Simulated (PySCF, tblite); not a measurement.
Isomers of [C7H10NS]+ (charge +1), one GFN2-xTB conformer each. Single-point energies are computed at PBE0/pcSseg-1 (PySCF, gas phase, no added dispersion term), electronic only.

Question: Rank them by PBE0/pcSseg-1 energy, lowest first (kcal/mol).
A. `[CH2:1]=[CH:2][c:3]1[cH:4][s:5][c:6]([CH3:7])[n+:8]1[CH3:9]` (charge +1) with C1–C2–C3–C4 15°
B. `[CH3:1][c:2]1[cH:3][cH:4][n+:5]([CH3:6])[cH:7][c:8]1[SH:9]` (charge +1) with C7–C8–S9–H -1°
C. `[CH3:1][n+:2]1[cH:3][s:4][c:5]([CH:6]2[CH2:7][CH2:8]2)[cH:9]1` (charge +1) with S4–C5–C6–C7 36°

Answer: B (0.0), A (17.5), C (25.2).

As drawn, the lowest has an S–H bond, which the highest lacks; the highest has a three-membered ring, which the lowest lacks. GFN2-xTB itself gives, in the same order: 0.0, 17.0, 17.0. Both levels put the same isomer lowest; measured from each level's own lowest isomer, the values differ by up to 8.2 kcal/mol (C[n+]1csc(C2CC2)c1: 17.0 against 25.2).

Which frontier levels and rotational constants go with these structures?

| SMILES | HOMO (eV, PBE0/pcSseg-1) | LUMO (eV) | A, B, C (MHz) |
| --- | --- | --- | --- |
| Cc1cc[n+](C)cc1S | -11.10 | -6.30 | 2323, 1094, 750.8 |
| C=Cc1csc(C)[n+]1C | -11.17 | -5.99 | 2356, 1167, 790.1 |
| C[n+]1csc(C2CC2)c1 | -11.51 | -6.20 | 3536, 913.5, 773.0 |

What happens when harmonic zero-point energies from GFN2-xTB frequencies are added?

```json
{"SMILES": "Cc1cc[n+](C)cc1S", "ZPE (kcal/mol)": "94.7", "electronic (kcal/mol)": "0.0", "with ZPE (kcal/mol)": "0.0"}
{"SMILES": "C=Cc1csc(C)[n+]1C", "ZPE (kcal/mol)": "95.5", "electronic (kcal/mol)": "17.5", "with ZPE (kcal/mol)": "18.4"}
{"SMILES": "C[n+]1csc(C2CC2)c1", "ZPE (kcal/mol)": "96.7", "electronic (kcal/mol)": "25.2", "with ZPE (kcal/mol)": "27.2"}
```

The zero-point energies span 2.0 kcal/mol. The order is unchanged.

Wall-clock times with 19 atoms in the input: PBE0/pcSseg-1 NMR shielding in PySCF (3 runs), 30 to 47 s each. They ran on one thread of Arm Neoverse V2. The hosts were shared with other jobs, which can slow a run.
